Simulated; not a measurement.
The numbers below are computed, except where a source is named.
Tm III, 67 electrons, occupied as [Xe] 4f13 (the NIST ground configuration).

Level of theory: Dirac Kohn-Sham, exchange-only LDA, spin-unpolarised, spherical densities, finite nucleus; open shells are shared between the two j in proportion to 2j + 1; Fermi nuclear charge, rms radius 5.2256 fm (a radial shooting solver on a logarithmic mesh with Libxc functionals).

Energy parts (Ry):
part                   energy
total             -27129.1599
kinetic            30036.1872
electron-nucleus  -67209.0569
Hartree            10585.6683
exchange            -541.9585

Orbitals (lengths in bohr, moments of r in powers of bohr; r(max) is where P^2 peaks):
[
 {"orbital": "1s1/2", "occ.": "2", "eigenvalue (Ry)": "-4348.334", "r(max)": "0.01262", "small-component weight": "6.68e-02"},
 {"orbital": "2s1/2", "occ.": "2", "eigenvalue (Ry)": "-734.0839", "r(max)": "0.07213", "small-component weight": "1.49e-02"},
 {"orbital": "2p1/2", "occ.": "2", "eigenvalue (Ry)": "-700.0946", "r(max)": "0.05404", "small-component weight": "1.50e-02"},
 {"orbital": "2p3/2", "occ.": "4", "eigenvalue (Ry)": "-628.1389", "r(max)": "0.06036", "small-component weight": "1.37e-02"},
 {"orbital": "3s1/2", "occ.": "2", "eigenvalue (Ry)": "-165.6589", "r(max)": "0.2037", "small-component weight": "4.83e-03"},
 {"orbital": "3p1/2", "occ.": "2", "eigenvalue (Ry)": "-150.6427", "r(max)": "0.1913", "small-component weight": "4.78e-03"},
 {"orbital": "3p3/2", "occ.": "4", "eigenvalue (Ry)": "-135.4552", "r(max)": "0.2045", "small-component weight": "4.42e-03"},
 {"orbital": "3d3/2", "occ.": "4", "eigenvalue (Ry)": "-109.6996", "r(max)": "0.1610", "small-component weight": "4.30e-03"},
 {"orbital": "3d5/2", "occ.": "6", "eigenvalue (Ry)": "-106.3772", "r(max)": "0.1647", "small-component weight": "4.20e-03"},
 {"orbital": "4s1/2", "occ.": "2", "eigenvalue (Ry)": "-33.34466", "r(max)": "0.4649", "small-component weight": "1.56e-03"},
 {"orbital": "4p1/2", "occ.": "2", "eigenvalue (Ry)": "-27.30442", "r(max)": "0.4664", "small-component weight": "1.48e-03"},
 {"orbital": "4p3/2", "occ.": "4", "eigenvalue (Ry)": "-23.86164", "r(max)": "0.4947", "small-component weight": "1.34e-03"},
 {"orbital": "4d3/2", "occ.": "4", "eigenvalue (Ry)": "-13.89630", "r(max)": "0.4962", "small-component weight": "1.16e-03"},
 {"orbital": "4d5/2", "occ.": "6", "eigenvalue (Ry)": "-13.27017", "r(max)": "0.5054", "small-component weight": "1.12e-03"},
 {"orbital": "5s1/2", "occ.": "2", "eigenvalue (Ry)": "-4.89264", "r(max)": "1.092", "small-component weight": "3.14e-04"},
 {"orbital": "5p1/2", "occ.": "2", "eigenvalue (Ry)": "-3.25731", "r(max)": "1.192", "small-component weight": "2.44e-04"},
 {"orbital": "5p3/2", "occ.": "4", "eigenvalue (Ry)": "-2.83192", "r(max)": "1.283", "small-component weight": "2.09e-04"},
 {"orbital": "4f5/2", "occ.": "5.57143", "eigenvalue (Ry)": "-1.24266", "r(max)": "0.4924", "small-component weight": "6.73e-04"},
 {"orbital": "4f7/2", "occ.": "7.42857", "eigenvalue (Ry)": "-1.15454", "r(max)": "0.4981", "small-component weight": "6.54e-04"},
 {"orbital": "6s1/2", "occ.": "0", "eigenvalue (Ry)": "-1.04682", "r(max)": "2.925", "small-component weight": "4.73e-05"},
 {"orbital": "5d3/2", "occ.": "0", "eigenvalue (Ry)": "-0.93072", "r(max)": "1.875", "small-component weight": "7.62e-05"},
 {"orbital": "5d5/2", "occ.": "0", "eigenvalue (Ry)": "-0.90471", "r(max)": "1.931", "small-component weight": "7.18e-05"},
 {"orbital": "6p1/2", "occ.": "0", "eigenvalue (Ry)": "-0.74451", "r(max)": "3.528", "small-component weight": "3.34e-05"},
 {"orbital": "6p3/2", "occ.": "0", "eigenvalue (Ry)": "-0.69590", "r(max)": "3.775", "small-component weight": "3.04e-05"},
 {"orbital": "5f5/2", "occ.": "0", "eigenvalue (Ry)": "-0.26879", "r(max)": "6.938", "small-component weight": "6.60e-06"},
 {"orbital": "5f7/2", "occ.": "0", "eigenvalue (Ry)": "-0.26847", "r(max)": "6.957", "small-component weight": "6.89e-06"}
]

The highest occupied level is 4f7/2 at -15.708 eV. The density falls to 0.001 e/bohr^3 at r = 3.34 bohr. The electron density at the nucleus is 9.458e+05 e/bohr^3. Summed over all electrons, <r^2> = 36.93 bohr^2, which gives a Langevin (diamagnetic) susceptibility term of -29.2 x 10^-6 cm^3/mol.

The calculation behind this needed 0.21 s of wall time on one thread (processor not recorded).
